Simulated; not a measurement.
Calculated with an electronic-structure code (gas phase, PBE0-D4/def2-TZVP geometries, no zero-point term in ΔE). CCSD(T)/CBS is the MP2 limit (def2-TZVPP, def2-QZVPP) plus CCSD(T) − MP2 in def2-TZVPP, frozen cores. This one scheme is used for every species. Double bonds are as drawn, so ΔE can hold a change between cis and trans. DFT in def2-TZVPP. B3LYP here is the variant with VWN-RPA as its local correlation; programs differ in this. Each species was taken in one conformer, which may not be the lowest.

Consider the formal exchange of groups at the Al–C bond: `C/C=[C](\N)[AlH2]` + `BO` → `O[BH][AlH2]` + `C/C=C/N`.

`C/C=[C](\N)[AlH2]`:

Z-matrix (Å, degrees):
```
C
C 1 1.495
H 1 1.090 2 111.9
H 1 1.098 2 111.7 3 120.3
H 1 1.097 2 111.4 3 -120.6
C 2 1.352 1 124.0 3 -177.4
H 2 1.085 1 117.8 3 3.5
Al 6 1.937 2 113.8 1 179.7
N 6 1.385 2 121.7 1 -2.4
H 8 1.585 6 117.7 2 3.3
H 8 1.593 6 120.6 2 -175.6
H 9 1.005 6 117.2 2 160.8
H 9 1.009 6 117.7 2 20.4
```

`BO`:

Cartesian coordinates in Å:
```
B -0.391 -0.127 0.088
O 0.921 0.077 0.318
H -1.019 -0.644 0.965
H -0.889 0.201 -0.955
H 1.378 0.494 -0.416
```

`O[BH][AlH2]`:

```xyz
7

O    -1.454    0.573    0.735
B    -0.126    0.594    0.454
Al    0.697   -0.926   -0.820
H    -1.740    1.288    1.312
H     0.532    1.485    0.946
H     1.279   -2.289   -0.229
H     0.811   -0.723   -2.398
```

`C/C=C/N`:

```xyz
11

C    -0.183   -0.474   -1.639
C    -0.331    0.244   -0.340
C     0.286   -0.118    0.783
N     0.110    0.441    2.042
H     0.180    0.189   -2.431
H     0.524   -1.303   -1.551
H    -1.135   -0.888   -1.988
H    -1.002    1.102   -0.319
H     0.957   -0.974    0.776
H    -0.339    1.344    2.042
H     0.932    0.437    2.624
```

```tsv
level	ΔE (kJ/mol)	difference from CCSD(T)/CBS
LDA (SPW92)	51.3	-2.2
r2SCAN-D4	54.5	1.0
B3LYP-D4	54.0	0.5
r2SCAN0-D4	53.8	0.3
B2PLYP	53.4	-0.1
PBE	42.7	-10.8
PBE0	43.6	-9.9
CAM-B3LYP	49.2	-4.3
MP2/def2-SVP	57.1	3.6
MP2/CBS(def2)	64.9	11.4
CCSD(T)/CBS	53.5	0
```

Largest T1 diagnostic among the species: 0.014.

The D4 term adds +7.3 kJ/mol with B3LYP and +4.0 kJ/mol with PBE0; it sums over pairs of atoms, weighted by their polarisabilities, and B3LYP, whose exchange is more repulsive, gets the larger term. At CCSD(T), def2-SVP lies −6.6 kJ/mol from the extrapolated value and def2-TZVPP −1.2 kJ/mol. In def2-TZVPP, CCSD(T) changes the Hartree–Fock value by +8.2 kJ/mol (the triples alone add +3.2 kJ/mol) and MP2 changes it by +19.5 kJ/mol.

CCSD(T)/CBS has its own doubt, a few kJ/mol and more with outer-core shells, so smaller differences from it don't rank the levels.

Wall times of runs on species here (5 to 13 atoms): PBE0-D4/def2-TZVPP single point (4 runs), 0.65 to 2.9 s each on 2 to 4 threads; B3LYP-D4/def2-TZVPP single point (4 runs), 0.85 to 4.7 s each on 2 to 4 threads; r2SCAN0-D4/def2-TZVPP single point (4 runs), 1.1 to 5.5 s each on 2 to 4 threads; PBE0-D4/def2-TZVP relaxation (4 runs), 3.9 to 26 s each on 2 to 4 threads; CCSD(T)/def2-QZVPP single point, 37 s on 2 threads; PBE0-D4/def2-TZVP vibrational analysis (4 runs), 13 s to 3.2 min each on 2 to 4 threads. They ran on various AMD EPYC and Arm Neoverse processors (where recorded). Some hosts were shared, so the times are rough. The program was a development build.
